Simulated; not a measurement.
Question: No40+, 62 electrons, occupied as [Kr] 4d10 4f14 5s2. Calculated with a radial shooting solver on a logarithmic mesh with Libxc functionals: Dirac Kohn-Sham, LB94 model potential, spin-unpolarised, spherical densities, finite nucleus; Fermi nuclear charge, rms radius 5.9 fm (estimated from 0.836 A^(1/3) + 0.57 fm).

Spin-orbit splittings of the eigenvalues, e(l+1/2) - e(l-1/2), with zeta = 2 splitting/(2l+1) and mean radii in bohr:

| shell | occ. | splitting (eV) | zeta (eV) | <r> j=l-1/2 | <r> j=l+1/2 |
|---|---|---|---|---|---|
| 2p | 6 | 6539 | 4359 | 0.03793 | 0.04962 |
| 3p | 6 | ? | ? | 0.1163 | 0.1371 |
| 3d | 10 | 294.6 | 117.9 | 0.1174 | 0.1233 |
| 4p | 6 | 434.6 | 289.8 | 0.2633 | 0.3011 |
| 4d | 10 | 77.80 | 31.12 | 0.2925 | 0.3029 |
| 4f | 14 | 22.75 | 6.499 | 0.2808 | 0.2855 |
| 5p | 0 | 152.8 | 101.9 | 0.5053 | 0.5576 |

Estimate the 3p splitting.

Answer: 1553 eV (zeta = 1035 eV).

Time and hardware: the run behind this needed 0.13 s (wall time) on one thread (processor not recorded).
